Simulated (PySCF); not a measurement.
Ligand series L-Cu-X. Gas-phase values, no solvent. One relaxed conformer stands for each flexible species; it need not be the lowest. Multiplicities are imposed; where one is given, others were not computed.

These are PySCF 2.14.0 with B3LYP-D3(BJ)/def2-TZVP // TPSS-D3(BJ)/def2-SVP values and carry that method's errors. B3LYP has the VWN-RPA correlation part, as in Gaussian. 

```
species                              coordination number  mean distance from the central atom to its bonded neighbours (Å)  charge on the central atom (Mulliken) (e)  HOMO–LUMO gap (eV)  HOMO (eV)
-----------------------------------  -------------------  ----------------------------------------------------------------  -----------------------------------------  ------------------  ---------
L = CO, X = OH ([Cu(CO)(OH)])                          ?                                                             1.768                                       0.32                4.38      -6.97
L = NH3, X = F ([Cu(NH3)(F)])                          ?                                                             1.830                                       0.38                5.04      -6.18
L = NH3, X = CH3 ([Cu(NH3)(CH3)])                      ?                                                             1.939                                      -0.01                4.52      -5.28
L = H2O, X = Cl ([Cu(H2O)(Cl)])                        2                                                             2.016                                       0.28                   ?      -6.45
L = H2O, X = CN                                        ?                                                             1.888                                       0.19                5.27      -7.22
L = C2H4, X = CH3 ([Cu(C2H4)(CH3)])                    3                                                                 ?                                      -0.01                4.01          ?
```

### Question
Fill in the missing entries.

### Answer

- L = CO, X = OH ([Cu(CO)(OH)]), coordination number: 2
- L = NH3, X = F ([Cu(NH3)(F)]), coordination number: 2
- L = NH3, X = CH3 ([Cu(NH3)(CH3)]), coordination number: 2
- L = H2O, X = Cl ([Cu(H2O)(Cl)]), HOMO–LUMO gap (eV): 4.66
- L = H2O, X = CN, coordination number: 2
- L = C2H4, X = CH3 ([Cu(C2H4)(CH3)]), mean distance from the central atom to its bonded neighbours (Å): 2.031
- L = C2H4, X = CH3 ([Cu(C2H4)(CH3)]), HOMO (eV): -5.85
